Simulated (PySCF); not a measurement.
Static response to an electric field

Compound: InH2(iPr), C₃H₉In.
Structure used (PBE0-D3(BJ)/def2-SVP), in Å, numbered top down from 1:
```
atom  x, y, z in Å
In1    1.368    1.487   -0.040
H2     3.106    1.559    0.030
H3     0.461    2.977   -0.085
C4     0.249   -0.401   -0.045
C5    -0.699   -0.478   -1.236
C6    -0.495   -0.567    1.277
H7     0.999   -1.205   -0.131
H8    -0.170   -0.432   -2.203
H9    -1.438    0.341   -1.227
H10   -1.272   -1.424   -1.228
H11   -1.068   -1.514    1.294
H12    0.183   -0.589    2.147
H13   -1.224    0.244    1.446
```

Level: B3LYP/def2-SVPD (PySCF), static field, nuclei fixed, core orbitals frozen in the response. The polarisability tensor in these axes (au):

```
x   86.70 11.73  0.76
y   11.73 86.85 -0.88
z    0.76 -0.88 68.50
```

**Question.** Give the principal values, the mean and the anisotropy Δα = √{½[(α1 − α2)² + (α2 − α3)² + (α1 − α3)²]}.

**Answer.** Principal values 68.31, 75.25 and 98.50 au; mean 80.68 au = 11.96 Å³ = 13.30 × 10⁻⁴⁰ C²·m²/J; Δα = 27.39 au (34 % of the mean).

**Question.** What is the dipole moment, and where does it point?

**Answer.** (-0.31, -0.89, -0.02) D, 0.94 D in size, pointing from the negative to the positive side. Measured along this direction, the outermost atoms are H3 at the negative end and H10 and H11 at the positive end.

**Question.** Orientational against electronic polarisability at 400 K (dilute gas, rigid molecules)?

**Answer.** In Gaussian units μ²/3kT = 5.37 Å³ against 11.96 Å³, a ratio of 0.45; the Debye molar polarisation (4π/3)N_A(α + μ²/3kT) is 43.7 cm³/mol, leaving out the vibrational part.

**Question.** Find the Langevin capture rate constant for NO+ (29.998 u) meeting this molecule (159.974 u), k = 2.342 × 10⁻⁹ cm³/s × √(α in Å³ / reduced mass in u).

**Answer.** The reduced mass is 25.26 u, so k = 1.61 × 10⁻⁹ cm³/s. The formula leaves out the permanent dipole, which adds to the capture rate.

**Question.** Molar refractivity from α?

**Answer.** Lorentz–Lorenz: R = (4π/3)N_A α = 2.5225 cm³/(mol·Å³) × 11.96 Å³ = 30.2 cm³/mol, in the limit of long wavelengths.

**Question.** Rayleigh depolarisation ratio (linearly polarised light, static tensor)?

**Answer.** ρ = 3Δα²/(45ᾱ² + 4Δα²) = 2250.9/(292944 + 3001.2) = 0.00761.

**Question.** Refractivity n − 1 of an ideal gas of it at 350 K and 1 atm, from the electronic α?

**Answer.** N = p/kT = 2.0968 × 10¹⁹ cm⁻³, so n − 1 = 2π × N × 11.96 × 10⁻²⁴ cm³ = 1575 × 10⁻⁶ at long wavelengths.

The structure is a single PBE0-D3(BJ)/def2-SVP conformer in the gas phase; no vibrational or solvent corrections. Atoms past krypton carry effective core potentials; spin–orbit coupling is left out.

Cost: the TDDFT B3LYP/def2-SVPD run behind this (13 atoms in its input) needed 40 s of wall time on one thread (processor not recorded).
